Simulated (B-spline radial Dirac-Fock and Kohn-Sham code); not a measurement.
Elastic scattering of 3 keV electrons by neutral einsteinium

These are calculated numbers from a B-spline atomic structure program; the model is relativistic (Dirac) partial waves in the static field of the Dirac-Fock atom with Furness-McCarthy exchange, without polarisation or absorption potentials.

The run's input, task.json:

```json
{"items": [{
  "Z": 99,
  "q": 0,
  "cfg": [[1, 0, 2], [2, 0, 2], [2, 1, 6], [3, 0, 2], [3, 1, 6], [3, 2, 10], [4, 0, 2], [4, 1, 6], [4, 2, 10], [4, 3, 14], [5, 0, 2], [5, 1, 6], [5, 2, 10], [5, 3, 11], [6, 0, 2], [6, 1, 6], [7, 0, 2]],
  "A": 252,
  "rrms": 5.8505,
  "do": "elastic",
  "energies": [[3000, 0]],
  "theta": [0, 1, 2, 3, 5, 7, 10, 15, 20, 25, 30, 40, 50, 60, 70, 80, 90, 100, 110, 120, 130, 140, 150, 160, 170, 180]
}]}
```

Launch: `python xray2_run.py task.json out`

```
θ (°)  dσ/dΩ (a₀²/sr)  Sherman function
    0             390             0.000
    1             337             0.000
    2             230             0.000
    3             143             0.000
    5            57.7             0.000
    7            26.8             0.000
   10            9.86             0.001
   15            3.03             0.007
   20            1.42             0.012
   25           0.796             0.003
   30           0.487            -0.022
   40           0.226            -0.061
   50           0.139             0.024
   60          0.0914             0.156
   70          0.0539             0.161
   80          0.0313            -0.143
   90          0.0334            -0.350
  100          0.0526            -0.139
  110          0.0638             0.054
  120          0.0461             0.233
  130          0.0123             0.622
  140         0.00998            -0.469
  150          0.0850            -0.214
  160           0.232            -0.102
  170           0.382            -0.043
  180           0.446             0.000
```

The total elastic cross section is 7.41 a₀², the first transport cross section 0.988 a₀² and the second, weighted with (3/2) sin²θ, 1.03 a₀². The mean deflection is ⟨1 − cos θ⟩ = 0.133, and 5.6 % of the collisions scatter beyond 90°.

On this grid of angles the cross section has minima near 80°, 140°.
